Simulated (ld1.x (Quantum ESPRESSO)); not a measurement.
# How hard is this polonium RRKJ potential?

* Element: polonium (Po)
* Generator: ld1.x (Quantum ESPRESSO) 7.5
* Type: norm-conserving RRKJ (Kleinman–Bylander form)
* Functional: revPBE
* Relativity: scalar-relativistic
* Frozen core: [Xe] 4f14
* Valence charge: 16
* Reference configuration: 5d10 6s2 6p3 (charge +1)
* Partial waves: 6p (bound): rc 2.00 bohr; 5d (bound): rc 1.00 bohr; 6s (bound): rc 1.50 bohr
* Local potential: the s channel
* Core correction: none

The pseudo-atom Hamiltonian at the reference potential is diagonalised in spherical Bessel functions j_l(qr) that vanish at 20 bohr, with q² up to the cutoff. All-electron valence levels (Ry): 6p -0.9484, 5d -3.0674, 6s -1.8312.

**Question.** How do the lowest levels (Ry) of each channel move with the cutoff, and are there ghosts?

**Answer.**

```json
{"cutoff (Ry)": "8", "p #1": "-0.9176", "p #2": "-0.2239", "d #1": "-0.7930", "s #1": "-1.6851", "s #2": "-0.3589", "f #1": "-0.0657", "f #2": "0.0235", "Σ f·Δε (mRy)": "23130.6"}
{"cutoff (Ry)": "18", "p #1": "-0.9480", "p #2": "-0.2296", "d #1": "-1.8374", "s #1": "-1.7279", "s #2": "-0.3661", "f #1": "-0.0657", "f #2": "0.0233", "Σ f·Δε (mRy)": "12509.3"}
{"cutoff (Ry)": "35", "p #1": "-0.9484", "p #2": "-0.2296", "d #1": "-2.9040", "s #1": "-1.8202", "s #2": "-0.3858", "f #1": "-0.0658", "f #2": "0.0232", "Σ f·Δε (mRy)": "1658.5"}
{"cutoff (Ry)": "55", "p #1": "-0.9484", "p #2": "-0.2296", "d #1": "-3.0088", "s #1": "-1.8257", "s #2": "-0.3869", "f #1": "-0.0658", "f #2": "0.0232", "Σ f·Δε (mRy)": "598.9"}
{"cutoff (Ry)": "90", "p #1": "-0.9484", "p #2": "-0.2296", "d #1": "-3.0339", "s #1": "-1.8295", "s #2": "-0.3875", "f #1": "-0.0658", "f #2": "0.0232", "Σ f·Δε (mRy)": "340.4"}
{"cutoff (Ry)": "140", "p #1": "-0.9484", "p #2": "-0.2296", "d #1": "-3.0634", "s #1": "-1.8307", "s #2": "-0.3876", "f #1": "-0.0658", "f #2": "0.0232", "Σ f·Δε (mRy)": "42.8"}
{"cutoff (Ry)": "230", "p #1": "-0.9484", "p #2": "-0.2296", "d #1": "-3.0674", "s #1": "-1.8311", "s #2": "-0.3877", "f #1": "-0.0658", "f #2": "0.0232", "Σ f·Δε (mRy)": "1.9"}
{"cutoff (Ry)": "400", "p #1": "-0.9484", "p #2": "-0.2296", "d #1": "-3.0676", "s #1": "-1.8312", "s #2": "-0.3877", "f #1": "-0.0658", "f #2": "0.0232", "Σ f·Δε (mRy)": "0.0"}
```

Result: no extra level below or beside the all-electron valence levels (p, d, s, f tested); 10 mRy is reached at 180 Ry and 1 mRy at 300 Ry.

Time and hardware: the calculation behind this took 3.4 s on one thread (processor not recorded).
